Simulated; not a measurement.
The scandium ion Sc17+, 4 electrons, occupied as [He] 2s2. All-electron calculation, Dirac Kohn-Sham, PBEsol, spin-unpolarised, spherical densities, finite nucleus; Fermi nuclear charge, rms radius 3.5459 fm. Program: a radial shooting solver on a logarithmic mesh with Libxc functionals.

Radial electron density D(r) = 4 pi r^2 rho(r):

| r (bohr) | D(r) (e/bohr) |
|---|---|
| 0.003852 | 1.068 |
| 0.004668 | 1.508 |
| 0.005656 | 2.114 |
| 0.006908 | 2.977 |
| 0.00837 | 4.091 |
| 0.01014 | 5.549 |
| 0.01229 | 7.407 |
| 0.01489 | 9.700 |
| 0.01804 | 12.41 |
| 0.02186 | 15.43 |
| 0.02649 | 18.54 |
| 0.03209 | 21.36 |
| 0.03889 | 23.37 |
| 0.04712 | 24.04 |
| 0.05755 | 22.81 |
| 0.06973 | 19.74 |
| 0.08449 | 15.33 |
| 0.1024 | 10.68 |
| 0.124 | 7.105 |
| 0.1503 | 5.534 |
| 0.1821 | 5.894 |
| 0.2207 | 7.054 |
| 0.2674 | 7.495 |
| 0.324 | 6.396 |
| 0.3957 | 4.089 |
| 0.4794 | 1.949 |
| 0.5809 | 0.6518 |
| 0.7039 | 0.1434 |
| 0.8529 | 0.01912 |
| 1.033 | 0.001398 |

D(r) has 2 maxima, at r = 0.0464, 0.259 bohr, and minima at 0.158 bohr, inside which lie 2.07 electrons.

The run behind this took 0.04 s (wall time) on one thread (processor not recorded).
